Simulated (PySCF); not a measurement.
C4H11N3Si2.
Numbering: `[CH3:1][SiH:2]([CH3:3])[n:4]1[n:5][cH:6][c:7]([SiH3:8])[n:9]1`

Definitions: NICS(0) = −σiso at the ring centroid; NICS(1) = −σiso and NICS(1)zz = −σzz at ±1 Å along the ring normal z. Level: GIAO PBE0/pcSseg-1 (PySCF, non-relativistic, gas phase) on the GFN2-xTB geometry, one conformer.

Ring bond lengths (Å), with Mayer bond orders in brackets: N4–N5 1.324 (1.20), N5–C6 1.315 (1.54), C6–C7 1.412 (1.28), C7–N9 1.325 (1.45), N9–N4 1.321 (1.21).

Q: What do the NICS probes read (ppm)?

A: 
```csv
ring,type,NICS(0),"NICS(1), two faces","NICS(1)zz, two faces",rms pucker (Å),"centre to ring atoms, mean (Å)"
N4–N5–C6–C7–N9,5-membered ring with 3 N; formal bonds all aromatic,-13.2,-14.1 / -14.0,-35.3 / -35.5,0.00,1.14
```

Q: What do they say, and how far can they be read as aromaticity?

A: 
- N4–N5–C6–C7–N9: mean NICS(1)zz -35.4 ppm, shielded. For a flat ring without four-coordinate atoms the NICS criterion counts such a value as aromatic.

Q: How equal are the bonds by HOMA? HOMA = 1 − mean of α(R − Ropt)² over the ring bonds, with Krygowski's 1993 parameters (CC: Ropt 1.388 Å, α 257.7 Å⁻²; CN: Ropt 1.334 Å, α 93.52 Å⁻²; NN: Ropt 1.309 Å, α 130.33 Å⁻²).

A: 
- N4–N5–C6–C7–N9: HOMA 0.95; the largest term is that of C6–C7, α(R − Ropt)² = 0.15. The geometric and the magnetic index point the same way.

Q: What is the mean of the two in-plane components of NICS at the second NICS(1) probe listed for ring N4–N5–C6–C7–N9, 1 Å off the ring?

A: The isotropic value is a third of the trace: (3 × -14.0 − (-35.5))/2 = -3.2 ppm.

Q: List the ring angles and the Hirshfeld charges of the ring atoms.

A: 
- N4–N5–C6–C7–N9: N4 113.3° (-0.002 e), N5 105.3° (-0.131 e), C6 108.7° (-0.029 e), C7 106.5° (-0.084 e), N9 106.3° (-0.121 e); sum 540.0° against 540° for a flat convex ring.

Q: What are the shieldings of the ring atoms and their hydrogens in the same run (means over atoms taken as equivalent)?

A: 
| atoms | environment | σ isotropic (ppm) |
| --- | --- | --- |
| N4 | pyrrole-type nitrogen | -28.0 |
| N5 | pyridine-type nitrogen | -107.7 |
| C6 | aromatic CH next to a ring nitrogen | 37.3 |
| C7 | substituted aromatic carbon | 45.8 |
| N9 | pyridine-type nitrogen | -127.1 |
| H on C6 | aromatic hydrogen | 23.63 |

Shape of the structure used: `[CH3:1][SiH:2]([CH3:3])[n:4]1[n:5][cH:6][c:7]([SiH3:8])[n:9]1`: C1–Si2–N4–N5 66°.

The PBE0/pcSseg-1 NMR shielding run behind this (20 atoms in its input) needed 2 min on one thread (processor not recorded).
